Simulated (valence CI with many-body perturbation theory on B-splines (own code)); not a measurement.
The numbers below are computed, except where a source is named.
# At54+: magnetic and hyperfine properties of the levels

Level of theory: valence CI with perturbative core correlation (CI+MBPT): three valence electrons over a frozen Dirac-Fock core [Ar] 3d10, radial functions for each j: 11 s, 11 p, 10 d, 8 f, 5 g, 2 h, with the one-electron correlation potential Σ1 (screened to all orders), the two-electron term Σ2, the three-electron term Σ3, Breit, model QED; selected single and double excitations, second order for the rest, scaled by the run's own slope (own B-spline code, finite nucleus).

The last digits are not significant, and no measured levels were compared; by estimate large intervals hold to a few tenths of a per cent, small ones and those within an open d or f shell to about a per cent.

A/g_I is the dipole constant over the nuclear g factor μ/I (μ in nuclear magnetons, uniformly magnetised nucleus), B/Q the quadrupole constant per barn. Both hold the static response of the core; the bare values leave it out. Large factors of s and p1/2 electrons are usually good to 5 to 10 %; those of open d and f shells near neutrality can be off by tens of per cent, and small factors of p3/2, d and f electrons come from cancelling terms and can be off by a factor of two or in sign, in half-filled shells by more. B is blank for J = 1/2, where it vanishes, and for nearly pure S terms. Energies count from the lowest level.

Levels are named by their leading jj configuration (3d3/2^4 stands for four electrons in 3d with j = 3/2), which in mixed levels can hold well under half, so a name can repeat and another be missing. Letters in brackets count levels of one name in rising energy.

```csv
Level,E (eV),g,A/g_I (MHz),A/g_I bare,B/Q (MHz/b),B/Q bare
(4s^2 4p1/2) J=1/2,0.00,0.656,1150000,1120000,,
(4s 4p1/2^2) J=1/2,126.61,2.112,3390000,3290000,,
(4s^2 4p3/2) J=3/2,206.07,1.327,105000,101000,217000,211000
(4s 4p1/2 4p3/2) J=3/2 [a],315.67,1.640,753000,732000,176000,171000
(4s 4p1/2 4p3/2) J=5/2,326.24,1.343,968000,940000,175000,170000
(4s 4p1/2 4p3/2) J=3/2 [b],340.65,0.996,41700,40300,122000,118000
(4s 4p1/2 4p3/2) J=1/2,343.03,1.269,-1300000,-1270000,,
(4s^2 4d3/2) J=3/2,407.62,0.806,39900,40400,36200,36000
(4s^2 4d5/2) J=5/2,448.54,1.203,39700,39700,35700,35300
(4p1/2^2 4p3/2) J=3/2,466.68,1.318,104000,101000,204000,199000
(4s 4p1/2 4d3/2) J=3/2 [a],507.39,0.505,-302000,-292000,41900,41300
(4s 4p1/2 4d3/2) J=5/2,517.04,1.028,921000,896000,17600,17900
(4s 4p3/2^2) J=5/2,528.77,1.433,762000,740000,51500,50200
(4s 4p1/2 4d3/2) J=1/2,532.88,0.408,-1430000,-1380000,,
(4s 4p1/2 4d3/2) J=3/2 [b],535.22,1.273,915000,890000,27200,26700
(4s 4p3/2^2) J=1/2,548.81,1.932,3430000,3330000,,
(4s 4p3/2^2) J=3/2,552.81,1.196,-554000,-538000,-35000,-34100
(4s 4p1/2 4d5/2) J=5/2 [a],560.42,1.361,327000,320000,39600,39100
(4s 4p1/2 4d5/2) J=7/2,567.85,1.241,658000,640000,10700,11000
(4s 4p1/2 4d5/2) J=5/2 [b],575.15,1.036,-4360,-2820,46100,45300
(4s 4p1/2 4d5/2) J=3/2,577.21,1.110,-794000,-769000,15000,15000
(4p1/2^2 4d3/2) J=3/2,654.20,0.778,52500,51400,38900,38600
(4s^2 4f5/2) J=5/2,655.85,0.853,382,1650,16900,15500
(4p1/2 4p3/2^2) J=3/2,668.80,1.433,-104000,-101000,18000,17500
(4s^2 4f7/2) J=7/2,669.36,1.140,16100,16700,15400,13400
(4p1/2 4p3/2^2) J=5/2,670.19,1.176,321000,311000,16800,16400
(4p1/2 4p3/2^2) J=1/2,679.35,0.658,1150000,1110000,,
(4p1/2^2 4d5/2) J=5/2,704.96,1.191,5120,7320,32500,32200
(4s 4p3/2 4d3/2) J=3/2 [a],723.77,1.301,430000,418000,-5520,-5800
(4s 4p3/2 4d3/2) J=1/2 [a],723.90,2.268,1690000,1640000,,
(4s 4p3/2 4d3/2) J=5/2 [a],724.05,1.245,513000,499000,72000,69900
(4s 4p3/2 4d3/2) J=7/2,728.95,1.243,539000,524000,218000,213000
(4s 4p3/2 4d3/2) J=3/2 [b],742.68,0.979,118000,115000,-118000,-115000
(4s 4p3/2 4d3/2) J=1/2 [b],751.23,0.583,578000,563000,,
(4s 4p3/2 4d3/2) J=5/2 [b],751.81,0.950,-187000,-181000,144000,141000
(4s 4p3/2 4d5/2) J=9/2,753.78,1.327,427000,415000,262000,256000
(4s 4p1/2 4f5/2) J=5/2 [a],767.46,0.719,-190000,-184000,9980,8730
(4s 4p3/2 4d5/2) J=5/2 [a],767.73,1.352,665000,647000,-120000,-117000
(4s 4p1/2 4f5/2) J=7/2,774.78,1.002,623000,606000,-10500,-11200
(4s 4p3/2 4d5/2) J=7/2 [a],774.88,1.218,139000,135000,183000,178000
```

Cost: the calculation behind this needed 76 s of wall time on one thread of Arm Neoverse V2. The host was shared with other jobs.
